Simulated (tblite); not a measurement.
Compound: C₇H₁₄P (charge +1).
SMILES with atom numbers: `[CH3:1][CH2:2][CH2:3][P@@H+:4]1[CH:5]=[C:6]1[CH2:7][CH3:8]` (hydrogens: H9, H10, H11 on C1; H12, H13 on C2; H14, H15 on C3; H16 on P4; H17 on C5; H18, H19 on C7; H20, H21, H22 on C8)
Bond orders are those of one Lewis drawing.

Computed with GFN2-xTB (tblite), gas phase: L-BFGS steps from a force-field or distance-geometry start until the largest atomic force falls under 0.01 eV/Å.

Step 21: E = -656.7376 eV
```
atom  x, y, z in Å  |  force x, y, z in eV/Å
C1      2.8156   -1.2795    0.4480   -0.057  -0.093  -0.012
C2      2.9210    0.2307    0.5048    0.040   0.012  -0.024
C3      1.5510    0.8754    0.6379   -0.062   0.020   0.013
P4      0.4054    0.4912   -0.7599    0.030   0.089  -0.018
C5     -1.0706    1.5133   -0.6015    0.012  -0.003  -0.002
C6     -1.4012    0.2390   -0.5229    0.013   0.082   0.104
C7     -2.3715   -0.7909   -0.1790    0.070  -0.051   0.019
C8     -3.6981   -0.1699    0.2586   -0.001   0.012  -0.004
H9      2.3356   -1.6613    1.3424   -0.018  -0.065   0.109
H10     2.2208   -1.5894   -0.4120   -0.099   0.013  -0.134
H11     3.7909   -1.7435    0.3589    0.088   0.020   0.010
H12     3.5077    0.5283    1.3739    0.055   0.005   0.032
H13     3.4330    0.6079   -0.3767    0.073   0.043  -0.152
H14     1.6249    1.9624    0.7234    0.000   0.052  -0.037
H15     1.0592    0.4867    1.5323   -0.135   0.036   0.098
H16     0.9083    0.7493   -2.0297   -0.025  -0.100   0.116
H17    -1.4705    2.5028   -0.5528    0.004   0.026  -0.034
H18    -1.9501   -1.3754    0.6444   -0.029  -0.117   0.004
H19    -2.5292   -1.4770   -1.0140    0.030   0.019  -0.059
H20    -4.1449    0.4241   -0.5314    0.022  -0.007  -0.092
H21    -3.5643    0.4665    1.1278    0.029   0.000   0.045
H22    -4.3834   -0.9712    0.5161   -0.043   0.006   0.020
```

Step 22: E = -656.7438 eV
```
atom  x, y, z in Å  |  force x, y, z in eV/Å
C1      2.8136   -1.2812    0.4474   -0.047  -0.056  -0.044
C2      2.9273    0.2284    0.5031    0.015   0.074   0.011
C3      1.5629    0.8829    0.6459   -0.155   0.024  -0.034
P4      0.4061    0.4948   -0.7429   -0.005   0.107  -0.065
C5     -1.0747    1.5141   -0.6071    0.028  -0.042   0.048
C6     -1.4001    0.2379   -0.5151    0.047   0.111   0.079
C7     -2.3744   -0.7906   -0.1820    0.040  -0.054   0.040
C8     -3.7016   -0.1706    0.2578   -0.003   0.008  -0.010
H9      2.3353   -1.6649    1.3432   -0.003  -0.035   0.066
H10     2.2170   -1.5814   -0.4141   -0.122  -0.025  -0.130
H11     3.7875   -1.7459    0.3518    0.091  -0.002   0.018
H12     3.5186    0.5207    1.3687    0.088   0.023   0.089
H13     3.4383    0.6126   -0.3770    0.052  -0.013  -0.153
H14     1.6358    1.9719    0.7180    0.030   0.015  -0.011
H15     1.0673    0.5017    1.5416   -0.091   0.047   0.119
H16     0.9121    0.7293   -2.0157   -0.020  -0.098   0.109
H17    -1.4858    2.4995   -0.5592    0.024   0.020  -0.050
H18    -1.9618   -1.3848    0.6386   -0.009  -0.117  -0.001
H19    -2.5324   -1.4685   -1.0245    0.034   0.030  -0.041
H20    -4.1505    0.4234   -0.5317    0.020  -0.031  -0.082
H21    -3.5707    0.4684    1.1267    0.037  -0.036   0.028
H22    -4.3805   -0.9784    0.5155   -0.051   0.052   0.015
```

Question: Estimate the geometry and energy of step 23. (The exact step hangs on the optimiser's Hessian estimate; all steps are aligned on step 22, rigid shifts and turns removed.)

Answer: E = -656.7499 eV, largest force 0.180 eV/Å
```
atom  x, y, z in Å  |  force x, y, z in eV/Å
C1      2.8106   -1.2839    0.4461   -0.023   0.009  -0.070
C2      2.9331    0.2272    0.5012   -0.017   0.098   0.040
C3      1.5715    0.8905    0.6535   -0.173   0.017  -0.048
P4      0.4064    0.4999   -0.7269   -0.039   0.102  -0.061
C5     -1.0778    1.5153   -0.6119    0.027  -0.050   0.092
C6     -1.3978    0.2378   -0.5047    0.058   0.091   0.054
C7     -2.3758   -0.7908   -0.1839   -0.001  -0.042   0.054
C8     -3.7043   -0.1710    0.2568    0.001  -0.003  -0.016
H9      2.3349   -1.6696    1.3452    0.024   0.008  -0.016
H10     2.2113   -1.5742   -0.4185   -0.108  -0.051  -0.077
H11     3.7856   -1.7478    0.3451    0.045  -0.010   0.019
H12     3.5308    0.5135    1.3646    0.082   0.031   0.093
H13     3.4433    0.6170   -0.3801    0.002  -0.080  -0.099
H14     1.6462    1.9814    0.7122    0.048  -0.028   0.016
H15     1.0725    0.5175    1.5523   -0.031   0.067   0.102
H16     0.9151    0.7078   -2.0001    0.002  -0.086   0.057
H17    -1.5004    2.4964   -0.5663    0.042   0.019  -0.063
H18    -1.9736   -1.3969    0.6330    0.012  -0.106  -0.014
H19    -2.5336   -1.4586   -1.0359    0.041   0.045  -0.013
H20    -4.1544    0.4223   -0.5338    0.025  -0.057  -0.057
H21    -3.5760    0.4701    1.1259    0.042  -0.071  -0.001
H22    -4.3779   -0.9844    0.5151   -0.056   0.097   0.007
```

The energy changes by -0.0062 eV. The first-order estimate −F·Δx gives -0.0086 eV and the mean of the old and new forces, exact on a quadratic surface, -0.0062 eV. The step makes an angle of 73° with the force vector and moves no atom by more than 0.027 Å.

What follows is the cost of the whole relaxation. Hardware: one thread of an Arm Neoverse V2, on a shared host. Cost: 1.0 s wall.
